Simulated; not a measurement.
Harmonic frequencies (cm⁻¹) at PBE0-D4/def2-TZVP from the program: 69, 78, 108, 162, 222, 283, 547, 635, 718, 766, 784, 803, 918, 936, 1123, 1158, 1185, 1194, 1220, 1425, 1485, 1491, 1500, 2215, 2234, 3025, 3080, 3097, 3123, 3144.

Each molecule was computed in one conformer, which needn't be the lowest.

Which molecule is it?
A. `OCC[SiH2]Cl`
B. `CO[SiH2]CCl`
C. `CCO[SiH2]Cl`
D. `CC(Cl)[SiH2]O`

B.

Wall-clock times of runs on species here: PBE0-D4/def2-TZVP vibrational analysis (4 runs), 2.7 to 5.1 min each. They ran on 4 threads of Arm Neoverse N1 or Arm Neoverse V2 (where recorded). Some shared hosts; development build.
